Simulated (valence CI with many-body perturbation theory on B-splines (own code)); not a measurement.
**Es91+: electric-dipole lines**

Method: relativistic CI+MBPT: six valence electrons over a frozen Dirac-Fock core [He], radial functions for each j: 9 s, 9 p, 8 d, 6 f, 3 g, 1 h, with the one-electron correlation potential Σ1, the two-electron term Σ2, the three-electron term Σ3, Breit, model QED; selected CI, second order for the rest, scaled by the run's own slope (own B-spline code, finite nucleus).

No measured spectrum was set against this ion. As an estimate, large intervals hold to a few tenths of a per cent, small ones and those within an open d or f shell to about a per cent. Among the levels kept, up to 1900 cm⁻¹ of a level comes from second order outside the variational space, and about a tenth of that is noise between levels of different J, which matters for small intervals.

Lines 101 to 150 of 219 in falling wavelength, among levels below 177950 × 10³ cm⁻¹, chosen from the strongest by gf and those to the six lowest levels. Wavelengths and rates use the calculated energies. Electric multipoles are in the length gauge with retardation, E1 and E2 with the static RPA response of the core. Weak lines are less certain than strong ones. Lines between different terms over intervals too small for the method are left out, as are lines whose strength nearly cancels. The highest levels of a list are the least certain.

Levels are named by their leading jj configuration (3d3/2^4 stands for four electrons in 3d with j = 3/2), which in mixed levels can hold well under half, so a name can repeat and another be missing. Letters in brackets count levels of one name in rising energy.

```
λ vac (nm)                               Upper                           Lower   A (s⁻¹)  S (a.u.)
    0.1978         (2s 2p1/2^2 2p3/2^2 3s) J=3     (2s^2 2p1/2^2 2p3/2 3s) J=2  6.76e+13  1.81e-03
    0.1975      (2s 2p1/2^2 2p3/2^2 3p1/2) J=3  (2s^2 2p1/2^2 2p3/2 3p1/2) J=2  6.66e+13  1.77e-03
    0.1975  (2s 2p1/2^2 2p3/2^2 3p1/2) J=2 [a]  (2s^2 2p1/2^2 2p3/2 3p1/2) J=1  5.97e+13  1.13e-03
    0.1974  (2s 2p1/2^2 2p3/2^2 3p1/2) J=2 [a]  (2s^2 2p1/2^2 2p3/2 3p1/2) J=2  8.03e+12  1.53e-04
    0.1967     (2s 2p1/2^2 2p3/2^2 3s) J=2 [a]     (2s^2 2p1/2^2 2p3/2 3s) J=1  3.88e+13  7.29e-04
    0.1962     (2s 2p1/2^2 2p3/2^2 3s) J=2 [a]     (2s^2 2p1/2^2 2p3/2 3s) J=2  4.19e+13  7.82e-04
    0.1948            (2s 2p1/2^2 2p3/2^3) J=2      (2s^2 2p1/2^2 2p3/2^2) J=2  2.09e+14  3.81e-03
    0.1939              (2s 2p1/2 2p3/2^4) J=0        (2s^2 2p1/2 2p3/2^3) J=1  4.19e+14  1.51e-03
    0.1937            (2s 2p1/2^2 2p3/2^3) J=1      (2s^2 2p1/2^2 2p3/2^2) J=0  1.37e+14  1.47e-03
    0.1931               (2p1/2^2 2p3/2^4) J=0        (2s 2p1/2^2 2p3/2^3) J=1  8.41e+14  2.99e-03
    0.1930              (2s 2p1/2 2p3/2^4) J=1        (2s^2 2p1/2 2p3/2^3) J=2  3.62e+14  3.85e-03
    0.1929     (2s 2p1/2^2 2p3/2^2 3s) J=1 [a]     (2s^2 2p1/2^2 2p3/2 3s) J=1  3.37e+13  3.59e-04
    0.1926              (2s 2p1/2 2p3/2^4) J=1        (2s^2 2p1/2 2p3/2^3) J=1  6.98e+13  7.38e-04
    0.1926     (2s 2p1/2^2 2p3/2^2 3s) J=1 [b]     (2s^2 2p1/2^2 2p3/2 3s) J=1  3.68e+14  3.89e-03
    0.1925     (2s 2p1/2^2 2p3/2^2 3s) J=1 [a]     (2s^2 2p1/2^2 2p3/2 3s) J=2  1.92e+14  2.03e-03
    0.1925  (2s 2p1/2^2 2p3/2^2 3p1/2) J=1 [a]  (2s^2 2p1/2^2 2p3/2 3p1/2) J=1  2.26e+13  2.39e-04
    0.1925  (2s 2p1/2^2 2p3/2^2 3p1/2) J=1 [a]  (2s^2 2p1/2^2 2p3/2 3p1/2) J=2  2.03e+14  2.14e-03
    0.1924  (2s 2p1/2^2 2p3/2^2 3p1/2) J=1 [b]  (2s^2 2p1/2^2 2p3/2 3p1/2) J=1  3.75e+14  3.95e-03
    0.1924  (2s 2p1/2^2 2p3/2^2 3p1/2) J=2 [b]  (2s^2 2p1/2^2 2p3/2 3p1/2) J=1  4.28e+13  7.52e-04
    0.1924  (2s 2p1/2^2 2p3/2^2 3p1/2) J=1 [b]  (2s^2 2p1/2^2 2p3/2 3p1/2) J=2  5.94e+13  6.26e-04
    0.1924      (2s 2p1/2^2 2p3/2^2 3p1/2) J=0  (2s^2 2p1/2^2 2p3/2 3p1/2) J=1  2.21e+14  7.78e-04
    0.1924  (2s 2p1/2^2 2p3/2^2 3p1/2) J=2 [b]  (2s^2 2p1/2^2 2p3/2 3p1/2) J=2  3.88e+14  6.83e-03
    0.1922     (2s 2p1/2^2 2p3/2^2 3s) J=2 [b]     (2s^2 2p1/2^2 2p3/2 3s) J=1  5.91e+13  1.03e-03
    0.1922     (2s 2p1/2^2 2p3/2^2 3s) J=1 [b]     (2s^2 2p1/2^2 2p3/2 3s) J=2  7.00e+13  7.35e-04
    0.1918     (2s 2p1/2^2 2p3/2^2 3s) J=2 [b]     (2s^2 2p1/2^2 2p3/2 3s) J=2  3.52e+14  6.12e-03
    0.1911         (2s 2p1/2^2 2p3/2^2 3s) J=0     (2s^2 2p1/2^2 2p3/2 3s) J=1  2.12e+14  7.29e-04
    0.1908            (2s 2p1/2^2 2p3/2^3) J=1      (2s^2 2p1/2^2 2p3/2^2) J=2  3.68e+14  3.79e-03
    0.1389      (2s^2 2p1/2^2 2p3/2 3p1/2) J=2        (2s 2p1/2^2 2p3/2^3) J=1  2.27e+10  1.50e-07
    0.1388      (2s^2 2p1/2^2 2p3/2 3p1/2) J=1        (2s 2p1/2^2 2p3/2^3) J=1  1.19e+10  4.72e-08
    0.1368      (2s^2 2p1/2^2 2p3/2 3p1/2) J=2        (2s 2p1/2^2 2p3/2^3) J=2  1.23e+09  7.80e-09
    0.1368      (2s^2 2p1/2^2 2p3/2 3p1/2) J=1        (2s 2p1/2^2 2p3/2^3) J=2  3.72e+10  1.41e-07
    0.1305         (2s^2 2p1/2^2 2p3/2 3s) J=2        (2s^2 2p1/2 2p3/2^3) J=2  3.96e+09  2.17e-08
    0.1303         (2s^2 2p1/2^2 2p3/2 3s) J=1        (2s^2 2p1/2 2p3/2^3) J=2  1.28e+09  4.21e-09
    0.1303         (2s^2 2p1/2^2 2p3/2 3s) J=2        (2s^2 2p1/2 2p3/2^3) J=1  5.30e+08  2.89e-09
    0.1301         (2s^2 2p1/2^2 2p3/2 3s) J=1        (2s^2 2p1/2 2p3/2^3) J=1  6.96e+09  2.27e-08
    0.1172      (2s^2 2p1/2^2 2p3/2 3p3/2) J=1        (2s 2p1/2^2 2p3/2^3) J=1  4.28e+09  1.02e-08
    0.1167      (2s^2 2p1/2^2 2p3/2 3p3/2) J=2        (2s 2p1/2^2 2p3/2^3) J=1  1.10e+09  4.32e-09
    0.1163      (2s^2 2p1/2^2 2p3/2 3p3/2) J=0        (2s 2p1/2^2 2p3/2^3) J=1  3.24e+11  2.51e-07
    0.1158      (2s^2 2p1/2^2 2p3/2 3p3/2) J=3        (2s 2p1/2^2 2p3/2^3) J=2  3.74e+10  2.01e-07
    0.1158      (2s^2 2p1/2^2 2p3/2 3p3/2) J=1        (2s 2p1/2^2 2p3/2^3) J=2  1.19e+11  2.72e-07
    0.1153      (2s^2 2p1/2^2 2p3/2 3p3/2) J=2        (2s 2p1/2^2 2p3/2^3) J=2  5.11e+10  1.93e-07
    0.1076      (2s^2 2p1/2^2 2p3/2 3d3/2) J=2        (2s^2 2p1/2 2p3/2^3) J=2  7.28e+09  2.24e-08
    0.1075      (2s^2 2p1/2^2 2p3/2 3d3/2) J=3        (2s^2 2p1/2 2p3/2^3) J=2  1.35e+09  5.78e-09
    0.1074      (2s^2 2p1/2^2 2p3/2 3d3/2) J=2        (2s^2 2p1/2 2p3/2^3) J=1  3.64e+10  1.12e-07
    0.1074      (2s^2 2p1/2^2 2p3/2 3d3/2) J=1        (2s^2 2p1/2 2p3/2^3) J=2  2.97e+10  5.46e-08
    0.1073      (2s^2 2p1/2^2 2p3/2 3d3/2) J=1        (2s^2 2p1/2 2p3/2^3) J=1  1.58e+09  2.89e-09
    0.1072      (2s^2 2p1/2^2 2p3/2 3d3/2) J=0        (2s^2 2p1/2 2p3/2^3) J=1  1.73e+10  1.05e-08
    0.1042      (2s^2 2p1/2^2 2p3/2 3d5/2) J=2        (2s^2 2p1/2 2p3/2^3) J=2  2.38e+09  6.63e-09
    0.1040      (2s^2 2p1/2^2 2p3/2 3d5/2) J=2        (2s^2 2p1/2 2p3/2^3) J=1  3.39e+08  9.42e-10
    0.1040      (2s^2 2p1/2^2 2p3/2 3d5/2) J=3        (2s^2 2p1/2 2p3/2^3) J=2  2.86e+09  1.11e-08
```

Run time: the run behind this took 4.7 min (wall time) on one thread of Intel Xeon at 2.3 GHz. The host was shared with other jobs, which can slow a run.
